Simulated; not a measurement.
Input and output for BH2(NCS) (CH₂BNS).

```yaml
crystal:
  periodic: [false, false, false]
  atoms:
    - {symbol: B, position_ang: [0.584225, 1.010466, 0.001263]}
    - {symbol: H, position_ang: [1.773272, 0.986450, 0.048474]}
    - {symbol: H, position_ang: [-0.028732, 2.029658, -0.044187]}
    - {symbol: N, position_ang: [-0.117571, -0.202169, -0.000774]}
    - {symbol: C, position_ang: [-0.713310, -1.233311, -0.001801]}
    - {symbol: S, position_ang: [-1.497883, -2.591094, -0.002975]}
basis:
  gaussian: {orbitals: def2-SVP, point_charges: [{charge: 0.50, position_ang: [6.394, 0.058, -0.665]}]}
hamiltonian: {xc: {name: r2SCAN}, dispersion: rvv10}
scf: {omitted_lower_state_checks: [starts]}
output: {forces: true}
```

```sh
$ dft run in.yaml --threads 4 --pin off --events-out ev --progress --plain --max-ram 3916MiB
```

It prints (some lines left out):

```
Functional definition: r2SCAN+rVV10
  name "r2SCAN+rVV10"
  cite "Furness, Kaplan, Ning, Perdew & Sun, J. Phys. Chem. Lett. 11, 8208 (2020) doi:10.1021/acs.jpclett.0c02405"
  cite "Furness, Kaplan, Ning, Perdew & Sun, J. Phys. Chem. Lett. 11, 9248 (2020) doi:10.1021/acs.jpclett.0c03077"
  cite "Vydrov & Van Voorhis, J. Chem. Phys. 133, 244103 (2010) doi:10.1063/1.3521275"
  cite "Sabatini, Gorni & de Gironcoli, Phys. Rev. B 87, 041108(R) (2013) doi:10.1103/PhysRevB.87.041108"
  cite "Ning et al., Phys. Rev. B 106, 075422 (2022) doi:10.1103/PhysRevB.106.075422"
  parent "r2scan"
  parameter k0 = 0.174
  parameter k1 = 0.065
  parameter a1 = 4.9479
  exchange = r2scan_x(k0 = k0, k1 = k1, a1 = a1)
  correlation = r2scan_c + rvv10(11.95, 0.0093)
these checks for a lower state are left out or cut short: starts
805 factors; their error is unknown
mean field evaluation 1: about -14052.8492 eV, gradient 5.8e1 eV
mean field evaluation 2: about -14011.2154 eV, gradient 1.3e2 eV
mean field evaluation 4: about -14060.2747 eV, gradient 2.2e1 eV
mean field evaluation 8: about -14061.4536 eV, gradient 2.2e-1 eV
mean field evaluation 16: about -14061.4158 eV, gradient 4.0e-5 eV
mean field -14061.41577078 eV, -516.7474984062 hartree, gradient 4.0e-5 eV, S^2 0.000000; 0 other end points of the search recorded, 0 dependent functions left out
the calculation of the forces begins
reference -14061.41577892 eV, -516.7474987053 hartree; 18, 18 occupied and 52, 52 virtual orbitals, 805 factors
Total energy: -14061.41577892 eV, -516.7474987053 hartree
Atom 0 at     0.584225     1.010466     0.001263 Å, force    -0.307000    -0.251761     0.003598 eV/Å
Atom 1 at     1.773272     0.986450     0.048474 Å, force     0.488706    -0.007541     0.012554 eV/Å
Atom 2 at    -0.028732     2.029658    -0.044187 Å, force    -0.167391     0.358080    -0.016291 eV/Å
Atom 3 at    -0.117571    -0.202169    -0.000774 Å, force     0.660734     1.035971    -0.001621 eV/Å
Atom 4 at    -0.713310    -1.233311    -0.001801 Å, force    -0.606102    -1.010775     0.002030 eV/Å
Atom 5 at    -1.497883    -2.591094    -0.002975 Å, force    -0.065559    -0.124175    -0.001505 eV/Å
Dipole moment:    -0.015336     0.057977     0.003198 e Å
Checks for a lower state left out: starts
```

Run time 1.6 s (4 threads of Arm Neoverse V2 on a shared host).
